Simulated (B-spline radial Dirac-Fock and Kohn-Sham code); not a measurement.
The computed values come from a radial B-spline solver: relaxed Dirac-Fock hole states (ΔSCF) with Breit and QED corrections and a finite nucleus. Correlation energy is missing from these numbers.

Q: An atom or ion in its tabulated ground configuration has these computed binding energies (the last is its least bound level). Which is it?

```
level  binding energy (eV)
   1s             117174.2
   2s              27585.0
2p1/2              26888.7
2p3/2              23400.3
   3s              11185.4
   3p              10340.5
```

A: Th⁷⁷⁺: Z = 90 with 13 electrons, [Ne] 3s2 3p1. The hydrogen-like estimate √(E/Ry) = 92.8 for the K level lies 2.8 above Z (screening lowers it, relativity raises it); the outermost level, at 10340.5 eV, fixes the charge.

Q: An atom or ion in its tabulated ground configuration has these computed binding energies (the last is its least bound level). Which is it?

```csv
level,binding energy (eV)
1s,156274.8
2s,33401.1
3s,11161.3
3p3/2,9068.3
4s,5062.4
4p1/2,4854.9
4d,3950.4
```

A: Lr⁵⁹⁺: Z = 103 with 44 electrons, [Kr] 4d8. The hydrogen-like estimate √(E/Ry) = 107.2 for the K level lies 4.2 above Z (screening lowers it, relativity raises it); the outermost level, at 3950.4 eV, fixes the charge.

Q: Identify the element and charge state from the binding energies below (tabulated ground configuration; the least bound level is included).

```
level  binding energy (eV)
   L2              17034.2
   L3              14464.0
   M5               3035.8
   N1               1294.6
   N4                779.0
   O2                375.7
 O4,5                260.1
```

A: At¹³⁺: Z = 85 with 72 electrons, [Xe] 4f14 5d4.
